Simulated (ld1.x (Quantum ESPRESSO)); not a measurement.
**Cd (Z = 48): excitation energies, all-electron against PAW**

```
Element                 : cadmium
Generator               : ld1.x (Quantum ESPRESSO) 7.5
Type                    : PAW
Functional              : LDA (PZ)
Relativity              : fully relativistic
Frozen core             : [Ar] 3d10
Valence charge          : 20
Reference configuration : 4s2 4p6 4d10 5s1.5 5p0 (charge +0.5)
Partial waves           : 4s (bound): rcut 1.20, rcutus 1.50 bohr; 5s (bound): rcut 1.20, rcutus 1.50 bohr; 4p (bound): rcut 1.30, rcutus 1.75 bohr; 5p (bound, empty): rcut 1.30, rcutus 1.75 bohr; 4d (bound): rcut 1.45, rcutus 2.00 bohr; 4d channel at -0.5 Ry: rcut 1.45, rcutus 2.00 bohr
Local potential         : all-electron potential smoothed inside 1.55 bohr (lloc = -2)
Core correction         : Bessel-smoothed model core, default radius (core density twice the valence density)
Augmentation charge     : BESSEL, radius 1.35 bohr
```

Open shells are filled in proportion to 2j + 1 (rel_dist='average').

Energies are relative to the spin-unpolarised reference configuration 4s2 4p6 4d10 5s1.5 5p0; without spin polarisation the order of configurations can differ from experiment. Not all tests gave a result: test run stopped at test 4 of 7 (negative rho). The frozen-core shift is the all-electron ΔE with the core orbitals held at their reference shape minus the fully relaxed ΔE.

| valence configuration | charge | ΔE all-electron (eV) | error AE − PS (meV) | frozen-core shift (meV) |
| --- | --- | --- | --- | --- |
| 4s2 4p6 4d10 5s2 5p0 | 0 | -3.876 | +0.1 | 0.0 |
| 4s2 4p6 4d10 5s1 5p0 | +1 | 5.753 | +0.2 | 0.0 |
| 4s2 4p6 4d10 5s0 5p0 | +2 | 23.274 | +1.7 | 0.0 |

Levels in the configuration 4s2 4p6 4d10 5s0 5p0:

```csv
level,all-electron (eV),pseudo (eV)
4s j=1/2,-124.784,-124.755
4p j=1/2,-90.050,-90.029
4p j=3/2,-84.154,-84.137
4d j=3/2,-31.137,-31.127
4d j=5/2,-30.413,-30.404
```

The ghost test of this file was not conclusive.

Run time: the run behind this took 4 s of wall time on one thread (processor not recorded).
